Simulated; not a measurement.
Species: AsO, charge 0, doublet. AsO (SMILES O=[As], doublet).
B3LYP-D3(BJ)/def2-TZVP minimum from the program:
```xyz
2

As     0.0000     0.0000    -0.3173
O      0.0000     0.0000     1.3089
```
Charge 0, spin multiplicity 2.

Total energies in cc-pVQZ, 11 correlated electrons, 15 frozen orbitals. Open shells are spin-unrestricted; no spin-orbit coupling. Correlated methods leave the cores frozen (noble-gas shells, and filled d and f shells in the p block). No relativity. The UHF reference of AsO (O=[As], doublet) is nearly spin-pure (<S^2> = 0.769). The determinant of AsO (O=[As], doublet) is a saddle point of the SCF energy; a lower one exists, but it is strongly spin-contaminated (<S^2> = 1.306) and was not used here.

| method | program | energy (Eh) | minus CCSDT(Q) (mEh) |
|---|---|---|---|
| HF | unnamed code | -2309.09785 | 406.39 |
| MP2 | unnamed code | -2309.48442 | 19.83 |
| CCSD | unnamed code | -2309.47935 | 24.90 |
| CCSD(T) | unnamed code | -2309.50178 | 2.47 |
| CCSDT(Q) | unnamed code | -2309.50425 | 0.00 |

Rough core times of the program's runs on a shared machine: CCSD(T) 4 min, CCSDT(Q) 40 min.
